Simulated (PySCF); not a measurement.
## NMR parameters of Pd(PH3)3(CO)

Pd(PH3)3(CO), CH9OP3Pd, point group C1.

Bonds: Pd1-P2 2.374 Å, Pd1-P6 2.367 Å, Pd1-P10 2.374 Å, Pd1-C14 1.935 Å, C14-O15 1.145 Å. P2 carries H3, H4, H5; P6 carries H7, H8, H9; P10 carries H11, H12, H13.

GIAO calculations in PySCF on the PBE0-D3(BJ)/def2-SVP structure: isolated species, scalar relativity only through the core potential, equivalent atoms averaged; basis pcSseg-1 (def2-TZVP on Pd).

Problem. Give the isotropic shieldings (ppm) with PBE0, wB97X-D.

Solution. 
```csv
atoms,environment,PBE0,wB97X-D
P2/P6/P10,"phosphorus bonded to Pd, 3 H",543.2,540.4
O15,oxygen bonded to C,-82.9,-81.1
C14,"carbon bonded to O, Pd",-22.8,-22.2
H3/H4/H5/H7/H8/H9/H11/H12/H13,hydrogen on a phosphorus bonded to Pd,28.19,28.41
HOMO–LUMO gap (eV),–,5.88,9.28
```

Problem. And the chemical shifts, against references computed in the same way?

Solution. 
```tsv
atoms	nucleus, reference	PBE0	wB97X-D
P2/P6/P10	³¹P, H3PO4	-233.0	-233.2
O15	¹⁷O, H2O	417.5	414.3
C14	¹³C, TMS	207.2	206.7
H3/H4/H5/H7/H8/H9/H11/H12/H13	¹H, TMS	3.08	2.97
```

Problem. Which part of the shielding of P2/P6/P10 depends on the functional?

Solution. Diamagnetic: PBE0 966, wB97X-D 966 ppm; paramagnetic: PBE0 -423, wB97X-D -425 ppm. The diamagnetic part, set mainly by inner electrons, hardly moves; the paramagnetic part goes with low-lying magnetically allowed excitations and carries the spread.

Pd is described by an effective core potential, so it has no shielding of its own here; spin–orbit effects on the atoms bonded to it, which can be large, are absent, and the values of these neighbours are rough. Unscaled 17O shifts of doubly bonded oxygen tend to come out too high, by tens of ppm or more. Experimental scales use liquid or dissolved standards, which lie at an offset from isolated H2O (liquid H2O: subtract about 36 ppm) and H3PO4.

Wall times with 15 atoms in the input: wB97X-D/pcSseg-1 Pd:def2-TZVP NMR shielding, 39 s; PBE0/pcSseg-1 Pd:def2-TZVP NMR shielding, 44 s. They ran on one thread of Arm Neoverse V1. The times give a sense of scale, and aren't a controlled comparison. The hosts were shared, so the times are rough.
